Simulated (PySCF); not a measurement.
Ga(H)2(NHtBu), SMILES CC(C)(C)[NH][GaH2] (C4H12GaN), GFN2-xTB optimised geometry.

```
18

Ga     0.43    -1.63     0.00
H      1.97    -1.63     0.00
H     -0.35    -2.98     0.00
N     -0.62    -0.16     0.00
C     -0.31     1.26     0.00
C     -0.88     1.93     1.26
C      1.21     1.39     0.00
C     -0.89     1.93    -1.25
H     -1.63    -0.30     0.00
H     -0.50     1.43     2.14
H     -0.61     2.98     1.29
H     -1.97     1.85     1.26
H      1.52     2.43     0.00
H      1.61     0.89    -0.89
H      1.62     0.89     0.88
H     -0.62     2.98    -1.29
H     -0.51     1.43    -2.14
H     -1.97     1.85    -1.26
```

Density from PBE0/def2-SVP (PySCF 2.14.0) at that geometry.

Minimum of the electron density along straight lines between bonded atoms, close to the bond critical point (lines longer than 1.1 times the sum of covalent radii, or with two minima, are not listed):

```tsv
bond	length / Å	ρ at the minimum / e bohr⁻³	∇²ρ there / e bohr⁻⁵	position (fraction from the first atom)
Ga1–H2	1.549	0.118	0.15	0.60
Ga1–H3	1.553	0.117	0.15	0.59
Ga1–N4	1.807	0.134	0.64	0.47
N4–C5	1.459	0.264	-0.73	0.61
C5–C6	1.534	0.244	-0.56	0.50
C5–C7	1.526	0.248	-0.58	0.50
C5–C8	1.534	0.244	-0.56	0.50
N4–H9	1.018	0.329	-1.49	0.76
C6–H10	1.089	0.276	-1.01	0.63
C6–H11	1.087	0.276	-1.01	0.62
C6–H12	1.088	0.275	-1.00	0.62
C7–H13	1.087	0.276	-1.01	0.62
C7–H14	1.093	0.273	-0.99	0.62
C7–H15	1.093	0.273	-0.99	0.62
C8–H16	1.087	0.276	-1.01	0.62
C8–H17	1.089	0.276	-1.01	0.63
C8–H18	1.088	0.275	-1.00	0.62
```
